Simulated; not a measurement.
Values are calculated unless marked as measured or tabulated.
The rutherfordium ion Rf2+, 102 electrons, occupied as [Rn] 5f14 7s2.

Code: a radial shooting solver on a logarithmic mesh with Libxc functionals. Model: non-relativistic Kohn-Sham, LDA (Slater exchange, Perdew-Wang correlation), spin-polarised, spherical densities, point nucleus; relativity is left out, which matters for an element this heavy.

Energy parts (Ry):
total: -68658.2590
kinetic: 68641.6788
electron-nucleus: -162809.2605
Hartree: 26551.0065
exchange-correlation: -1041.6838

Orbitals (lengths in bohr, moments of r in powers of bohr; r(max) is where P^2 peaks; r(90%) holds 90 % of the orbital's charge):
orbital  occ.  eigenvalue (Ry)   <1/r>      <r^2>    r(max)  r(90%)
1s          2        -9520.773   103.4  0.0002821  0.009655  0.0258
2s          2        -1693.957   24.65   0.004291   0.05206  0.0926
2p          6        -1646.114   24.71   0.003139   0.04021  0.0821
3s          2        -445.1245   9.813    0.02537    0.1396   0.217
3p          6        -420.9828   9.788    0.02300    0.1305   0.209
3d         10        -375.7173   9.756    0.01719    0.1011   0.187
4s          2        -120.3749   4.553     0.1093    0.2998   0.443
4p          6        -108.7311   4.486     0.1083    0.2955   0.444
4d         10        -86.84409   4.355     0.1042    0.2814   0.443
4f         14        -56.10327   4.161    0.09137    0.2329   0.428
5s          2        -27.88239   2.197     0.4335    0.5965   0.876
5p          6        -23.01298   2.110     0.4629    0.6088   0.911
5d         10        -14.28087   1.917     0.5447    0.6372    1.00
6s          2         -5.04248  0.9289      2.150     1.266    1.97
5f         14         -3.66621   1.488     0.9156    0.7163    1.36
6p          6         -3.63808  0.8314      2.657     1.372    2.21
7s          2         -1.28796  0.3789      12.02     3.017    4.65

The highest occupied level is 7s at -17.524 eV. The density falls to 0.001 e/bohr^3 at r = 4.66 bohr. The electron density at the nucleus is 8.143e+05 e/bohr^3.

Cost: the calculation behind this took 0.51 s on one thread (processor not recorded).
